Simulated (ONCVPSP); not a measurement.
**PBE ONCV dataset for iron, scalar-relativistic all-electron reference.**

ONCVPSP 4.0.1 was run on this input:

```
# ATOM AND REFERENCE CONFIGURATION
# atsym  z   nc   nv     iexc    psfile
  Fe 26.00    5    3        4      upf
#
#   n    l    f
    1    0    2.00
    2    0    2.00
    2    1    6.00
    3    0    2.00
    3    1    6.00
    3    2    6.00
    4    0    1.50
    4    1    0.50
#
# PSEUDOPOTENTIAL AND OPTIMIZATION
# lmax
    2
#
#   l,   rc,      ep,       ncon, nbas, qcut
    0    1.85    0.00    3    6    4.00
    1    2.50    0.00    4    7    3.80
    2    1.85    0.00    4    9    8.20
#
# LOCAL POTENTIAL
# lloc, lpopt,  rc(5),   dvloc0
    0    5    1.85    0.00
#
# VANDERBILT-KLEINMAN-BYLANDER PROJECTORs
# l, nproj, debl
    0    0    2.70
    1    2    2.00
    2    3    2.60
#
# MODEL CORE CHARGE
# icmod, fcfact, rcfact
    3    5.50    1.55
#
# LOG DERIVATIVE ANALYSIS
# epsh1, epsh2, depsh
   -2.00    5.00    0.02
#
# OUTPUT GRID
# rlmax, drl
    6.00    0.01
#
# TEST CONFIGURATIONS
# ncnf
    4
# nvcnf
#   n    l    f
    3
    3    2    6.00
    4    0    2.00
    4    1    0.00
#
    3
    3    2    6.00
    4    0    1.00
    4    1    0.00
#
    3
    3    2    6.00
    4    0    0.00
    4    1    0.00
#
    3
    3    2    4.00
    4    0    0.00
    4    1    0.00
#
```

Command:

```bash
oncvpsp.x < Fe.dat > Fe.out
```

Resulting log (shortened: citation, most of the input echo, consistency checks and plot data are left out):

```
ONCVPSP  (Optimized Norm-Conservinng Vanderbilt PSeudopotential)
scalar-relativistic version 4.0.1

#   n    l    f        energy (Ha)
    1    0    2.00    -2.5723936E+02
    2    0    2.00    -3.0156228E+01
    2    1    6.00    -2.5699651E+01
    3    0    2.00    -3.4885408E+00
    3    1    6.00    -2.2400834E+00
    3    2    6.00    -3.0825599E-01
    4    0    1.50    -2.1544933E-01
    4    1    0.50    -6.4466562E-02

Reference configufation results
  iterations    34
  all-electron total energy (Ha)   -1.27237561D+03

Begin loop to  construct optimized pseudo wave functions
and semi-local pseudopoentials for all angular momenta

Calculating optimized projector #   1

 for l=   0

    Fraction of norm inside rc  0.152178
    Optimizing pswf for qcut=   4.01 a_B^-1,  ecut=   8.03 Ha
    Residual kinetic energy error=  6.74D-05 Ha

    Energy error per electron        Cutoff
         Ha          eV             Ha
         0.01000     0.27211        2.76
         0.00100     0.02721        4.49
         0.00010     0.00272        6.09
         0.00001     0.00027       36.22

   Wellstate for l =  1  n =  6
     eigenvalue =   1.9355
     asymptotic potential =   2.4355
     half-point radius =  4.5894

Calculating optimized projector #   1

 for l=   1

    Fraction of norm inside rc  0.151336
    Optimizing pswf for qcut=   3.81 a_B^-1,  ecut=   7.25 Ha
    Residual kinetic energy error=  2.23D-06 Ha

    Energy error per electron        Cutoff
         Ha          eV             Ha
         0.01000     0.27211        0.73
         0.00100     0.02721        2.64
         0.00010     0.00272        4.96
         0.00001     0.00027        6.51

Calculating optimized projector #   2

 for l=   1

    Fraction of norm inside rc  0.163773
    Optimizing pswf for qcut=   3.81 a_B^-1,  ecut=   7.25 Ha
    Residual kinetic energy error=  2.93D-04 Ha

    Energy error per electron        Cutoff
         Ha          eV             Ha
         0.01000     0.27211        4.99
         0.00100     0.02721        6.57
         0.00010     0.00272       25.94
         0.00001     0.00027       33.38

   Wellstate for l =  2  n =  5
     eigenvalue =   2.2917
     asymptotic potential =   2.7917
     half-point radius =  3.3220

   Wellstate for l =  2  n =  6
     eigenvalue =   4.8917
     asymptotic potential =   5.3917
     half-point radius =  3.1295

Calculating optimized projector #   1

 for l=   2

    Fraction of norm inside rc  0.875413
    Optimizing pswf for qcut=   8.20 a_B^-1,  ecut=  33.60 Ha
    Residual kinetic energy error=  1.20D-05 Ha

    Energy error per electron        Cutoff
         Ha          eV             Ha
         0.01000     0.27211       23.48
         0.00100     0.02721       27.60
         0.00010     0.00272       30.62
         0.00001     0.00027       35.82

Calculating optimized projector #   2

 for l=   2

    Fraction of norm inside rc  0.226418
    Optimizing pswf for qcut=   8.20 a_B^-1,  ecut=  33.60 Ha
    Residual kinetic energy error=  2.02D-04 Ha

    Energy error per electron        Cutoff
         Ha          eV             Ha
         0.01000     0.27211       26.00
         0.00100     0.02721       30.55
         0.00010     0.00272       42.36
         0.00001     0.00027      108.95

Calculating optimized projector #   3

 for l=   2

    Fraction of norm inside rc  0.163639
    Optimizing pswf for qcut=   8.20 a_B^-1,  ecut=  33.60 Ha
    Residual kinetic energy error=  2.09D-03 Ha

    Energy error per electron        Cutoff
         Ha          eV             Ha
         0.01000     0.27211       30.16
         0.00100     0.02721       35.69
         0.00010     0.00272       88.03
         0.00001     0.00027      133.70

Construct Vanderbilt / Kleinmman-Bylander projectors

B matrix Hermiticity error, ll=   1
   1   2   -4.9118E-05

  Orthonormal projector coefficients  2.9506E+01  4.1892E-01

B matrix Hermiticity error, ll=   2
   1   2   -2.0274E-04
   1   3    2.6440E-04
   2   3    1.9514E-04

  Orthonormal projector coefficients -1.7064E+01 -7.1573E+00 -1.7155E+00

Model core correction analysis
  based on d2Exc/dn_idn_j

d2excae - all-electron derivatives

   -2.577996D-02   -7.451061D-03   -3.105277D-03
   -7.449345D-03   -3.211866D-02   -2.462318D-02
   -3.103558D-03   -2.461982D-02   -2.979150D-02

d2excps - pseudofunction derivatives with no core correction

   -4.651042D-02   -8.472460D-03   -3.277374D-03
   -8.470002D-03   -3.339548D-02   -2.514122D-02
   -3.275563D-03   -2.513940D-02   -3.001982D-02

rms 2nd derivative error    6.945157E-03

rmatch, rhocmatch    1.0537    5.6401

Teter function model core charge with specified parameters

d2excps - pseudofunction derivatives with core correction

   -2.513550D-02   -6.684774D-03   -2.831338D-03
   -6.684237D-03   -3.018417D-02   -2.389880D-02
   -2.829700D-03   -2.389406D-02   -2.949515D-02

rms 2nd derivative error    8.576135E-04

Pseudoatom total energy  -20.120008

Diagnostic tests using Vanderbilt-Kleinman-Bylander pseudopotentials
  1 or more projectors used as specified by nproj input data

   l    rcore       rmatch      e in        delta e   norm test  slope test

   0   1.8600373   1.9165121  -0.2154493  -0.0000099   0.9999706   1.0000838

   1   2.5085381   2.5847027  -0.0644666   0.0000003   1.0000131   1.0000094
   1   2.5085381   2.5847027   1.9355334   0.0000077   1.0001528   1.0001528

   2   1.8600373   1.9165121  -0.3082560   0.0000052   1.0001136   1.0001309
   2   1.8600373   1.9165121   2.2917440   0.0000667   1.0001622   1.0001622
   2   1.8600373   1.9165121   4.8917440   0.0000044   1.0002442   1.0002442

 Testing for bound ghosts
   n   l    E NL Schr. Eq   E Basis Diag.   E Cutoff

   2   1       -0.064466       -0.047373     34.96

   3   2       -0.308251       -0.307741    160.36

 Testing for highly-localized positive-energy ghosts
       l    <radius>/rc     E Basis Diag.   E Cutoff

       1        0.334281       46.680872     34.96  WARNING - GHOST(+)

Test configuration 0

   n   l     f        eae           eps        diff
   1   0  2.0000 -257.23936276
   2   0  2.0000  -30.15622770
   2   1  6.0000  -25.69965094
   3   0  2.0000   -3.48854078
   3   1  6.0000   -2.24008336
   3   2  6.0000   -0.30825599   -0.30825077    5.22D-06
   4   0  1.5000   -0.21544933   -0.21545922   -9.89D-06
   4   1  0.5000   -0.06446656   -0.06446624    3.18D-07

    Total energies and differences
      AE_ref= -1.27237561D+03  AE_tst= -1.27237561D+03  dif=  0.00D+00
      PS_ref= -2.01200079D+01  PS_tst= -2.01200079D+01  dif=  3.36D-10
      PSP excitation error= -3.36D-10

Test configuration 1

   n   l     f        eae           eps        diff
   1   0  2.0000 -257.20572988
   2   0  2.0000  -30.12438750
   2   1  6.0000  -25.66770032
   3   0  2.0000   -3.45509099
   3   1  6.0000   -2.20653441
   3   2  6.0000   -0.27580115   -0.27566305    1.38D-04
   4   0  2.0000   -0.19448241   -0.19426238    2.20D-04

    Total energies and differences
      AE_ref= -1.27237561D+03  AE_tst= -1.27244976D+03  dif= -7.41D-02
      PS_ref= -2.01200079D+01  PS_tst= -2.01941065D+01  dif= -7.41D-02
      PSP excitation error= -4.31D-05

Test configuration 2

   n   l     f        eae           eps        diff
   1   0  2.0000 -257.52143923
   2   0  2.0000  -30.43309633
   2   1  6.0000  -25.97699549
   3   0  2.0000   -3.76841372
   3   1  6.0000   -2.52035344
   3   2  6.0000   -0.58637748   -0.58610271    2.75D-04
   4   0  1.0000   -0.45307640   -0.45439618   -1.32D-03

    Total energies and differences
      AE_ref= -1.27237561D+03  AE_tst= -1.27212896D+03  dif=  2.47D-01
      PS_ref= -2.01200079D+01  PS_tst= -1.98729774D+01  dif=  2.47D-01
      PSP excitation error= -3.74D-04

Test configuration 3

   n   l     f        eae           eps        diff
   1   0  2.0000 -257.89188151
   2   0  2.0000  -30.79313517
   2   1  6.0000  -26.33789794
   3   0  2.0000   -4.13325749
   3   1  6.0000   -2.88533696
   3   2  6.0000   -0.94508788   -0.94836376   -3.28D-03

    Total energies and differences
      AE_ref= -1.27237561D+03  AE_tst= -1.27153351D+03  dif=  8.42D-01
      PS_ref= -2.01200079D+01  PS_tst= -1.92734463D+01  dif=  8.47D-01
      PSP excitation error= -4.45D-03

Test configuration 4

psatom: WARNING lschvkbb convergence error n,l,iter=   2   1   3
ea(ii),et,emin,emax -6.446624E-02 -7.091287E-02 -7.091287E-02 -7.091287E-02
run_config: WARNING for fully non-local PS atom, stg. 1
 WARNING no output for configuration 5
```

The run took about 2.9 s on one core of a shared server CPU.
